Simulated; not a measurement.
Energy profile

The step: CH₇NOSi ([CH3][NH][SiH2][OH]) + H₂ → CH₇NOSi ([CH3][NH2][SiH2][O]) + H₂; bonds formed: N2–H7, H8–H13; bonds broken: O6–H13, H7–H8 (atoms numbered as in the saddle structure below).

Si1  (-1.271, 0.687, 0.278)
N2  (-0.011, -0.659, 0.051)
C3  (0.766, -0.633, -1.194)
H4  (-2.421, -0.032, 0.894)
H5  (-1.638, 1.111, -1.101)
O6  (-0.465, 1.715, 1.169)
H7  (0.691, -0.300, 0.903)
H8  (1.282, 0.419, 1.716)
H9  (-0.352, -1.591, 0.254)
H10  (1.556, -1.385, -1.168)
H11  (0.126, -0.805, -2.061)
H12  (1.229, 0.350, -1.291)
H13  (0.508, 1.122, 1.550)
(Å)

Electronic energies by CCSD(T) at an estimated basis limit (MP2 extrapolated from triple and quadruple zeta, plus CCSD(T) − MP2 in triple zeta), on PBE0-D4/def2-TZVP structures; CH9NOSi, singlet; no counterpoise correction. Basis: def2-TZVPP and def2-QZVPP; cores frozen in the correlated methods. Extrapolation: Hartree–Fock as exp(−7.88 √X), correlation as X^−2.97.

Problem. Give the profile in kcal/mol, counted from the separated reactants. (An estimate is asked for; the value comes from the calculation.)

Solution. The calculation gives:
```
                                                                                                                              point  kcal/mol
separated: CH7NOSi (linked as [CH3][NH][SiH2][OH]; Si1, N2, C3, H4, H5, O6, H9, H10, H11, H12, H13; singlet) + H2 (H7, H8; singlet)      0.00
                                                                                                                    start structure     -0.81
                                                                                                                             saddle     45.49
                                                                                                                      end structure     24.13
separated: CH7NOSi (linked as [CH3][NH2][SiH2][O]; Si1, N2, C3, H4, H5, O6, H7, H9, H10, H11, H12; singlet) + H2 (H8, H13; singlet)     26.34
```

No T1 diagnostic of these runs exceeds 0.014.

For scale, one of the runs: CCSD(T)/def2-TZVPP, 261 basis functions, launched by `dft run in.yaml --threads 4 --pin off --events-out ev --progress --plain --max-ram 9574MiB`. Hardware: 4 CPU threads of an Arm Neoverse V1, shared host. Wall time 2.8 min; peak host memory 6.3 GiB.
